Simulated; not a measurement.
Reactions of C2H8AlB (`B[CH2][AlH][CH3]`).

Isolated molecules relaxed with PBE0-D4/def2-TZVP; ΔE leaves out vibrations. CCSD(T)/CBS adds triple-zeta CCSD(T) − MP2 to the extrapolated MP2 energy (def2 sets, frozen cores). This one scheme is used for every species. Functionals use def2-TZVPP. For Ga, Ge outer-core shells are correlated without core-valence functions, which leaves a few kJ/mol of doubt a bond. Scalar relativity is left out up to krypton. Each species was taken in one conformer, which may not be the lowest. Close contacts that the SMILES don't draw, and that count in the energies: S···Al 2.56 Å in `[CH3][AlH][O]CS`.

```json
{"reaction": "`B[CH2][AlH][CH3]` + `OCS` → `[CH3][AlH][O]CS` + `BC`", "MP2/CBS(def2) (kcal/mol)": "-31.1", "r2SCAN-D4 (kcal/mol)": "-32.6", "HF/CBS(def2) (kcal/mol)": "-31.9", "CCSD(T)/CBS(def2) (kcal/mol)": "-30.5"}
{"reaction": "`B[CH2][AlH][CH3]` + `C1=NCC1` → `BCC1CC=N1` + `[CH3][AlH2]`", "MP2/CBS(def2) (kcal/mol)": "17.2", "r2SCAN-D4 (kcal/mol)": "18.9", "HF/CBS(def2) (kcal/mol)": "13.4", "CCSD(T)/CBS(def2) (kcal/mol)": "17.0"}
{"reaction": "`B[CH2][AlH][CH3]` + `C=CS` → `BSC=C` + `[CH3][AlH][CH3]`", "MP2/CBS(def2) (kcal/mol)": "-15.9", "r2SCAN-D4 (kcal/mol)": "-15.6", "HF/CBS(def2) (kcal/mol)": "-15.4", "CCSD(T)/CBS(def2) (kcal/mol)": "-15.5"}
{"reaction": "`B[CH2][AlH][CH3]` + `C=N` → `[CH3][AlH][CH]=N` + `BC`", "MP2/CBS(def2) (kcal/mol)": "12.0", "r2SCAN-D4 (kcal/mol)": "12.3", "HF/CBS(def2) (kcal/mol)": "8.0", "CCSD(T)/CBS(def2) (kcal/mol)": "11.4"}
{"reaction": "`B[CH2][AlH][CH3]` + `NC[S][GeH3]` → `[CH3][AlH][S][GeH3]` + `BCCN`", "MP2/CBS(def2) (kcal/mol)": "-20.9", "r2SCAN-D4 (kcal/mol)": "-20.0", "HF/CBS(def2) (kcal/mol)": "-26.2", "CCSD(T)/CBS(def2) (kcal/mol)": "-21.1"}
{"reaction": "`B[CH2][AlH][CH3]` + `[F][GeH2][SH]` → `BC[S][GeH2][F]` + `[CH3][AlH2]`", "MP2/CBS(def2) (kcal/mol)": "23.1", "r2SCAN-D4 (kcal/mol)": "24.5", "HF/CBS(def2) (kcal/mol)": "19.8", "CCSD(T)/CBS(def2) (kcal/mol)": "22.9"}
{"reaction": "`B[CH2][AlH][CH3]` + `[NH2][GaH2]` → `B[NH][GaH2]` + `[CH3][AlH][CH3]`", "MP2/CBS(def2) (kcal/mol)": "-21.0", "r2SCAN-D4 (kcal/mol)": "-20.3", "HF/CBS(def2) (kcal/mol)": "-24.4", "CCSD(T)/CBS(def2) (kcal/mol)": "-21.0"}
{"reaction": "`B[CH2][AlH][CH3]` + `BC(=C)C` → `BC(=C)CC` + `B[CH2][AlH2]`", "MP2/CBS(def2) (kcal/mol)": "11.3", "r2SCAN-D4 (kcal/mol)": "12.6", "HF/CBS(def2) (kcal/mol)": "9.5", "CCSD(T)/CBS(def2) (kcal/mol)": "11.1"}
{"reaction": "`B[CH2][AlH][CH3]` + `CB(N)N` → `BNB(C)N` + `[CH3][AlH][CH3]`", "MP2/CBS(def2) (kcal/mol)": "-20.8", "r2SCAN-D4 (kcal/mol)": "-20.5", "HF/CBS(def2) (kcal/mol)": "-23.2", "CCSD(T)/CBS(def2) (kcal/mol)": "-21.1"}
```

Largest T1 diagnostic: 0.014, for `[NH2][GaH2]`.

Wall-clock times of runs on species here (5 to 14 atoms): PBE0-D4/def2-TZVPP single point (24 runs), 0.45 to 7.5 s each on 2 to 4 threads; r2SCAN-D4/def2-TZVPP single point (24 runs), 0.7 to 11 s each on 2 to 4 threads; PBE0-D4/def2-TZVP relaxation (24 runs), 2.3 s to 3.6 min each on 2 to 4 threads; CCSD(T)/def2-TZVPP single point (24 runs), 2.5 s to 16 min each on 2 to 4 threads, plus one NVIDIA H100 GPU for one of the runs; PBE0-D4/def2-TZVP vibrational analysis (21 runs), 11 s to 3.3 min each on 2 to 4 threads. They ran on various AMD EPYC, Arm Neoverse and Intel Xeon processors (where recorded). Some hosts and some GPUs were shared with other jobs. The program was a development build.
